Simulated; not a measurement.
Computed with an electronic-structure code on PBE0-D4/def2-TZVP structures; ΔE is electronic, products minus reactants. CBS: MP2 limit from def2 TZ/QZ plus the TZ coupled-cluster correction, frozen cores. This one scheme is used for every species. DFT in def2-TZVPP. B3LYP here is the variant with VWN-RPA as its local correlation; programs differ in this. One conformer a species, not always the lowest.

Reaction (cleavage of the Si–Si bond): `C[SiH2][SiH2]O` + NH₃ → `C[SiH2]N` + `O[SiH3]`

| level | ΔE (kJ/mol) | difference from CCSD(T)/CBS |
| --- | --- | --- |
| B3LYP-D4 | -51.6 | 2.3 |
| BHLYP-D4 | -59.6 | -5.7 |
| CAM-B3LYP-D4 | -59.4 | -5.5 |
| PBE-QIDH | -52.8 | 1.1 |
| B3LYP | -56.1 | -2.2 |
| LC-ωPBE | -51.5 | 2.4 |
| HF/def2-TZVPP | -75.3 | -21.4 |
| CCSD/def2-TZVPP | -57.1 | -3.2 |
| SCS-MP2/def2-QZVPP | -64.8 | -10.9 |
| MP2/CBS(def2) | -61.7 | -7.8 |
| CCSD(T)/CBS | -53.9 | 0 |

(1) What do rigid-rotor, harmonic-oscillator terms from PBE0-D4/def2-TZVP frequencies (298.15 K, 1 bar) make of the CCSD(T)/CBS value? (Best estimate.)

Largest T1 diagnostic among the species: 0.012.

Answers

(1) The program gave: ΔZPE = -4.5 kJ/mol, ΔH = -61.0 kJ/mol, ΔS = 10 J/(mol·K), ΔG = -64.0 kJ/mol.

Leaving LDA and LC-ωPBE aside and taking each functional with its dispersion term where it has one, the values, not all of them listed here, spread over 27.0 kJ/mol, from BHLYP-D4 to PBE-D4. LDA lies −5.3 kJ/mol from PBE without D4. In def2-TZVPP, CCSD(T) changes the Hartree–Fock value by +21.3 kJ/mol (the triples alone add +3.1 kJ/mol) and MP2 changes it by +13.5 kJ/mol.

CCSD(T)/CBS has its own doubt, a few kJ/mol and more with outer-core shells, so smaller differences from it don't rank the levels.

Wall-clock times of runs on species here (4 to 12 atoms): LC-wPBE/def2-TZVPP single point (2 runs), 0.75 to 2.6 s each; BHLYP-D4/def2-TZVPP single point (4 runs), 0.97 to 3.1 s each; PBE0-D4/def2-TZVP relaxation (4 runs), 2.4 to 30 s each; PBE0-D4/def2-TZVP vibrational analysis (4 runs), 7.5 s to 2.2 min each. They ran on 2 to 4 threads of AMD EPYC 7R13 or Arm Neoverse V1 (where recorded). Some hosts were shared with other jobs. The program was a development build.
